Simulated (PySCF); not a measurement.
Geometry:
| atom | x (Å) | y (Å) | z (Å) |
| --- | --- | --- | --- |
| W1 | 0.052 | -0.003 | -0.140 |
| O2 | 0.039 | -0.020 | 2.208 |
| H3 | -0.422 | -0.783 | 2.575 |
| H4 | -0.397 | 0.755 | 2.583 |
| C5 | 0.086 | 0.011 | -2.115 |
| O6 | 0.105 | 0.018 | -3.268 |
| C7 | 2.121 | -0.021 | -0.149 |
| O8 | 3.263 | -0.031 | -0.214 |
| C9 | -2.003 | 0.015 | -0.224 |
| O10 | -3.146 | 0.026 | -0.329 |
| C11 | 0.082 | 2.057 | -0.168 |
| O12 | 0.101 | 3.202 | -0.231 |
| C13 | 0.049 | -2.063 | -0.199 |
| O14 | 0.051 | -3.207 | -0.283 |

Geometry: PBE0-D3(BJ)/def2-SVP; GIAO shifts from PySCF 2.14.0 with density-fitted response routines, gas phase, scalar relativity only through the core potential, averaged over equivalent atoms.

At PBE0/pcSseg-1 (def2-TZVP on W) (237 basis functions, 2.6 min wall time on 1 thread of an AMD EPYC, shared host):
| atoms | δ (ppm) |
| --- | --- |
| O6 | 425.0 |
| O8/O10/O12/O14 | 407.4 |
| O2 | -48.4 |
| H3/H4 | 0.93 |
| C5 | 223.9 |
| C7/C9/C11/C13 | 210.0 |

δ = σ(ref) − σ, references computed at the same level: 17O (σ = 334.56 ppm) against H2O; TMS for 1H (σ = 31.27 ppm), 13C (σ = 184.41 ppm).

Question: Estimate the result of repeating the calculation with KT2/pcSseg-1 (def2-TZVP on W).

Answer: 
```csv
atoms,δ at KT2/pcSseg-1 (def2-TZVP on W),change
O6,408.7,-16.3
O8/O10/O12/O14,384.6,-22.8
O2,-42.0,+6.4
H3/H4,0.79,-0.14
C5,200.5,-23.4
C7/C9/C11/C13,187.4,-22.6
```

Referencing at the same level of theory: H2O for 17O (σ = 330.66 ppm); TMS for 1H (σ = 31.18 ppm) and 13C (σ = 183.22 ppm).

The largest change is at C5 (carbon bonded to O, W). Cost: 237 basis functions, 4.5 min wall time (3.5 min CPU) on 1 thread of an AMD EPYC, shared host.

W is described by an effective core potential, so it has no shielding of its own here; spin–orbit effects on the atoms bonded to it, which can be large, are absent, and the values of these neighbours are rough. Unscaled 17O shifts of doubly bonded oxygen tend to come out too high, by tens of ppm or more. Experimental scales use liquid or dissolved standards, which lie at an offset from isolated H2O (liquid H2O: subtract about 36 ppm).
